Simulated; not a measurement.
The numbers below are computed, except where a source is named.
Np13+, configuration [Hg] (the NIST ground configuration).

Level of theory: non-relativistic Kohn-Sham, BLYP, spin-polarised, spherical densities, point nucleus; relativity is left out, which matters for an element this heavy (a radial shooting solver on a logarithmic mesh with Libxc functionals).

Energy parts (eV):
| part | energy |
|---|---|
| total | -715497.17 |
| kinetic | 715385.65 |
| electron-nucleus | -1680076.52 |
| Hartree | 261057.90 |
| exchange-correlation | -11864.20 |

Orbitals (lengths in bohr, moments of r in powers of bohr):
| orbital | occ. | eigenvalue (eV) | <r^4> |
|---|---|---|---|
| 1s | 2 | -102958.8 | 3.138e-07 |
| 2s | 2 | -18070.13 | 0.00004902 |
| 2p | 6 | -17496.39 | 0.00003036 |
| 3s | 2 | -4727.678 | 0.001571 |
| 3p | 6 | -4446.471 | 0.001361 |
| 3d | 10 | -3920.859 | 0.0008672 |
| 4s | 2 | -1354.569 | 0.03011 |
| 4p | 6 | -1224.325 | 0.03089 |
| 4d | 10 | -981.3794 | 0.03190 |
| 4f | 14 | -644.7893 | 0.03193 |
| 5s | 2 | -453.2005 | 0.4909 |
| 5p | 6 | -401.5923 | 0.5777 |
| 5d | 10 | -310.3115 | 0.8448 |
| 6s | 2 | -207.0163 | 6.134 |

The highest occupied level is 6s at -207.02 eV. The density falls to 0.001 e/bohr^3 at r = 2.50 bohr. For comparison, the ionisation energy in NIST's Atomic Spectra Database is 233 eV (theoretical). In exact Kohn-Sham theory the highest level is minus the ionisation energy; the functional's error, spin-orbit coupling or QED terms that a run lacks, the filling of open shells and the uncertainty of a tabulated value can all part the two. Summed over all electrons, <r^2> = 22.00 bohr^2, which gives a Langevin (diamagnetic) susceptibility term of -17.4 x 10^-6 cm^3/mol. The electron density at the nucleus is 5.81e+05 e/bohr^3.

Cost: the calculation behind this took 0.31 s on one thread (processor not recorded).
